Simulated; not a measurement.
The gradient vanishes at this geometry of [PbH3]−.

```xyz
4

Pb    -0.1806     0.7661     0.0000
H     -0.6843    -0.4309     1.3250
H     -0.6843    -0.4309    -1.3250
H      1.5494     0.0958     0.0000
```
Charge -1, spin multiplicity 1.

Problem. Minimum or saddle, according to frozen-core MP2/def2-TZVPD with def2 ECPs, restricted as run?

Solution. Minimum. Harmonic wavenumbers (cm⁻¹): 701, 712, 712, 1502, 1521, 1522.  Spin–orbit coupling is left out, which matters for heavy atoms.
